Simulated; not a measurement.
`C[SiH2]P` + `O[SiH3]` → `C[SiH2]O[SiH3]` + PH₃ at 600 K and 1 bar (cleavage of the Si–P bond).

Gas-phase electronic energies from the program, PBE0-D4/def2-TZVP geometries. CBS: MP2 limit from def2 TZ/QZ plus the TZ coupled-cluster correction, frozen cores. This one scheme is used for every species. Each species was taken in one conformer, which may not be the lowest.

| species | CCSD(T)/CBS energy (Eh) | H − E (kJ/mol) | S (J/(mol·K)) |
| --- | --- | --- | --- |
| `C[SiH2]P` | -672.28696 | 242.6 | 402.0 |
| `O[SiH3]` | -366.69042 | 135.7 | 307.9 |
| `C[SiH2]O[SiH3]` | -696.28988 | 286.7 | 472.8 |
| PH₃ | -342.72256 | 86.3 | 240.2 |

H − E and S are ideal-gas, rigid-rotor, harmonic terms from PBE0-D4/def2-TZVP, for one conformer and one mirror image of each species. 1 Eh = 2625.50 kJ/mol, R = 8.31446 J/(mol·K).

Q: By hand: ΔE, ΔH, ΔS and ΔG.

A: ΔE = (-696.28988) + (-342.72256) − (-672.28696) − (-366.69042) = -0.03506 Eh = -92.1 kJ/mol. Δ(H − E) = 286.7 + 86.3 − 242.6 − 135.7 = -5.3, so ΔH = -97.4 kJ/mol. ΔS = 472.8 + 240.2 − 402.0 − 307.9 = 3.1 J/(mol·K). ΔG = -97.4 − 600 × (3.1)/1000 = -99.3 kJ/mol.

Q: By hand: the equilibrium constant, and the temperature at which ΔG would vanish if ΔH and ΔS stayed fixed.

A: log₁₀ K = −ΔG/(RT ln 10) = 8.6. ΔH and −TΔS have one sign here, so there is no such temperature. One of them is within its doubt of zero, so this could turn.

The number of gas molecules stays the same, so ΔS is small and ΔH decides. A doubt of 5 kJ/mol in ΔE shifts log₁₀ K by 0.4 here. Other conformers and mirror images would add mixing entropy, several J/(mol·K) or more a flexible species. Modes under 60 cm⁻¹, often nearly free rotors, make the harmonic entropy too high. These are equilibria of isolated gas molecules and say nothing of rates. Largest T1 diagnostic: 0.013 (customary marks: 0.02 for closed shells, 0.045 for open ones).

Wall times of runs on species here (4 to 12 atoms): PBE0-D4/def2-TZVP relaxation (4 runs), 2.5 to 47 s each; PBE0-D4/def2-TZVP vibrational analysis (4 runs), 8.5 s to 6.1 min each. They ran on 2 threads of Arm Neoverse V1 (where recorded). Some hosts were shared with other jobs. The program was a development build.
